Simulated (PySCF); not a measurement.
**What settings do to a single point of [Tl(OH)2]−**

The sound run of [Tl(OH)2]− (singlet) uses PySCF 2.14.0, RKS PBE, Tl def2-SVP with ECP60, O def2-SVP, H def2-SVP; non-relativistic Hamiltonian with scalar-relativistic core potentials where named; density fitting; no spin-orbit coupling, grid (50, 194), threshold 1e-8 Eh and 55 cycles, at the relaxed geometry:

```xyz
5

Tl    1.4306   -0.4338    0.0318
O    -0.0950    0.1473    1.6164
H    -0.8751    0.3443    1.0587
O    -0.0950   -0.0897   -1.6206
H    -0.8751    0.1864   -1.0975
```

There Tl1 has a Mulliken charge of -0.12 e and the dipole about the centre of mass is 1.91 D. Each run below changes one thing and starts from free metal ions and neutral atoms unless it says otherwise; with 55 cycles, smearing, a level shift and second-order steps follow where DIIS fails, and their cycles count. Energy shifts count from the sound run.

```tsv
change	outcome	cycles	energy shift (eV)	largest force component (eV/Å)	charge on Tl1 (e)	dipole about the centre of mass (D)
threshold 0.0001	converged	10	0.0001	0.02	-0.12	1.89
charge changed by +1, spin kept, limit 62 cycles	refused	–	–	–	–	–
start from a density of up to 30 smeared cycles (not counted)	converged	8	0.0000	0.02	-0.12	1.91
```

How does the run with this change end: grid (10, 14)?

outcome converged, cycles 14, energy shift (eV) 9.72, largest force component (eV/Å) 9.27, charge on Tl1 (e) -0.11, dipole about the centre of mass (D) 1.67.

Unsound on purpose, so not properties of the compound: grid (10, 14).

Forces carry noise of the integration grid, about 0.01 to 0.03 eV/Å.

Run times: 5 of the runs behind this (PySCF; inputs of 5 atoms) needed 1.3 to 46 s of wall time each (median 1.5 s), on 2 threads of Arm Neoverse V1. The hosts were shared with other jobs, which can slow a run.
